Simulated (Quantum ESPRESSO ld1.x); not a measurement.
The run below uses ld1.x (Quantum ESPRESSO 7.5).

```
 &input
    atom='Es',
    iswitch=1,
    rel=1,
    dft='BLYP',
    config='[Rn] 5f10',
    verbosity='high',
    prefix='ld1',
    max_out_wfc=37,
    file_charge='ld1.rho',
 /
```

Command: `OMP_NUM_THREADS=1 ld1.x < ld1.in > ld1.out`

It prints:

```
     Program LD1 v.7.5 starts

     --------------------------- All-electron run ----------------------------

     scalar relativistic calculation

     atomic number is 99.00
     dft =BLYP   lsd =0 sic =0 latt =0  beta=0.20 tr2=1.0E-14
     Exchange-correlation= BLYP
                           (   1   3   1   3   0   0   0)
     mesh =2151 r(mesh) =  99.97100 a.u. xmin = -8.00 dx = 0.00800
     1 Ry =  13.60569312 eV, c = 137.03599908

     n l     nl                  e(Ry)          e(Ha)          e(eV)
     1 0     1S 1( 2.00)  -10246.984578193   -5123.492289096-139417.3276069
     2 0     2S 1( 2.00)   -1973.598751764    -986.799375882 -26852.1789644
     2 1     2P 1( 6.00)   -1590.055479638    -795.027739819 -21633.8069045
     3 0     3S 1( 2.00)    -511.290639535    -255.645319768  -6956.4635382
     3 1     3P 1( 6.00)    -406.756248914    -203.378124457  -5534.2006986
     4 0     4S 1( 2.00)    -137.245182960     -68.622591480  -1867.3158420
     4 1     4P 1( 6.00)    -103.257490215     -51.628745107  -1404.8897245
     3 2     3D 1(10.00)    -327.008284845    -163.504142423  -4449.1743723
     5 0     5S 1( 2.00)     -33.091119299     -16.545559650   -450.2276143
     5 1     5P 1( 6.00)     -22.230509551     -11.115254776   -302.4614909
     4 2     4D 1(10.00)     -72.888137284     -36.444068642   -991.6936282
     6 0     6S 1( 2.00)      -6.393523260      -3.196761630    -86.9883155
     5 2     5D 1(10.00)     -11.878012068      -5.939006034   -161.6085871
     4 3     4F 1(14.00)     -41.976212347     -20.988106174   -571.1154637
     6 1     6P 1( 6.00)      -3.828233621      -1.914116810    -52.0857718
     5 3     5F 1(10.00)      -2.473548766      -1.236774383    -33.6543454

     final scf error:  6.6E-15 reached in  42 iterations

     Etot =  -67661.514140 Ry,  -33830.757070 Ha, -920581.797628 eV

     Ekin =   82668.644503 Ry,   41334.322251 Ha, 1124764.208000 eV
     Encl = -173937.402627 Ry,  -86968.701314 Ha,-2366538.922760 eV
     Eh   =   24689.071129 Ry,   12344.535565 Ha,  335911.925279 eV
     Exc  =   -1081.827145 Ry,    -540.913573 Ha,  -14719.008147 eV

     normalization and overlap integrals

     s(1S/1S) =  1.000000  <r> =   0.0122  <r2> =    0.0002  r(max) =   0.0070
     s(1S/2S) = -0.065554
     s(1S/3S) = -0.028448
     s(1S/4S) = -0.014594
     s(1S/5S) = -0.007575
     s(1S/6S) = -0.003413
     s(2S/2S) =  1.000000  <r> =   0.0510  <r2> =    0.0031  r(max) =   0.0430
     s(2S/3S) = -0.019046
     s(2S/4S) = -0.009278
     s(2S/5S) = -0.004755
     s(2S/6S) = -0.002136
     s(2P/2P) =  1.000000  <r> =   0.0487  <r2> =    0.0029  r(max) =   0.0375
     s(2P/3P) = -0.013954
     s(2P/4P) = -0.006506
     s(2P/5P) = -0.003202
     s(2P/6P) = -0.001264
     s(3S/3S) =  1.000000  <r> =   0.1320  <r2> =    0.0200  r(max) =   0.1216
     s(3S/4S) = -0.006952
     s(3S/5S) = -0.003413
     s(3S/6S) = -0.001518
     s(3P/3P) =  1.000000  <r> =   0.1382  <r2> =    0.0222  r(max) =   0.1265
     s(3P/4P) = -0.005599
     s(3P/5P) = -0.002640
     s(3P/6P) = -0.001033
     s(4S/4S) =  1.000000  <r> =   0.2837  <r2> =    0.0908  r(max) =   0.2706
     s(4S/5S) = -0.002541
     s(4S/6S) = -0.001098
     s(4P/4P) =  1.000000  <r> =   0.3093  <r2> =    0.1086  r(max) =   0.2931
     s(4P/5P) = -0.002019
     s(4P/6P) = -0.000769
     s(3D/3D) =  1.000000  <r> =   0.1262  <r2> =    0.0186  r(max) =   0.1044
     s(3D/4D) = -0.004111
     s(3D/5D) = -0.001735
     s(5S/5S) =  1.000000  <r> =   0.5769  <r2> =    0.3719  r(max) =   0.5515
     s(5S/6S) = -0.000757
     s(5P/5P) =  1.000000  <r> =   0.6544  <r2> =    0.4806  r(max) =   0.6169
     s(5P/6P) = -0.000521
     s(4D/4D) =  1.000000  <r> =   0.3197  <r2> =    0.1175  r(max) =   0.2955
     s(4D/5D) = -0.001492
     s(6S/6S) =  1.000000  <r> =   1.2603  <r2> =    1.7736  r(max) =   1.1513
     s(5D/5D) =  1.000000  <r> =   0.7563  <r2> =    0.6494  r(max) =   0.6900
     s(4F/4F) =  1.000000  <r> =   0.3100  <r2> =    0.1117  r(max) =   0.2538
     s(4F/5F) = -0.000802
     s(6P/6P) =  1.000000  <r> =   1.5760  <r2> =    2.7889  r(max) =   1.3950
     s(5F/5F) =  1.000000  <r> =   1.0928  <r2> =    1.4461  r(max) =   0.8427

     ------------------------ End of All-electron run ------------------------
```

Run on one thread of a shared host, so times are rough (Intel(R) Xeon(R) Processor @ 2.60GHz): 0.87 s of CPU time, 0.91 s wall, 42 iterations on 2151 mesh points.
